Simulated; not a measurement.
The nuclear charge of neutral flerovium is varied continuously with 114 electrons held in [Rn] 5f14 6d10 7s2 7p2 (a fixed model configuration). Calculated with a radial shooting solver on a logarithmic mesh with Libxc functionals: scalar-relativistic Kohn-Sham, r2SCAN, spin-polarised, spherical densities, finite nucleus; open shells are filled with parallel spins first (spin-orbit coupling, left out, can overturn this in heavy ions); meta-GGA in the generalised Kohn-Sham scheme; Fermi nuclear charge, rms radius 6.1 fm (estimated from 0.836 A^(1/3) + 0.57 fm). By the Hellmann-Feynman theorem dE/dZ = E(electron-nucleus)/Z, the electronic potential at the nucleus (averaged over a nucleus of fixed radius). The scalar-relativistic energy here is not variational (the density holds large components alone), so the two differ by a part that grows with Z.

Z,E (hartree),E(electron-nucleus)/Z (hartree),HOMO,e(HOMO) (eV),<r> HOMO (bohr)
113.8,-49000.9407,-1155.13,7p,-2.570,3.680
114,-49237.3133,-1159.49,7p,-3.859,3.502
114.2,-49474.5995,-1163.88,7p,-5.240,3.358
114.4,-49712.8037,-1168.28,7p,-6.700,3.237
114.6,-49951.9299,-1172.71,7p,-8.233,3.133
114.8,-50191.9825,-1177.16,7p,-9.832,3.042
115,-50432.9661,-1181.62,7p,-11.492,2.961

The central difference of E at Z = 114 is -1184.147 hartree, to compare with the third column; the second derivative is -22.8 hartree.

Time and hardware: 7 timed runs behind this took 0.44 s of wall time each, on one thread (processor not recorded).
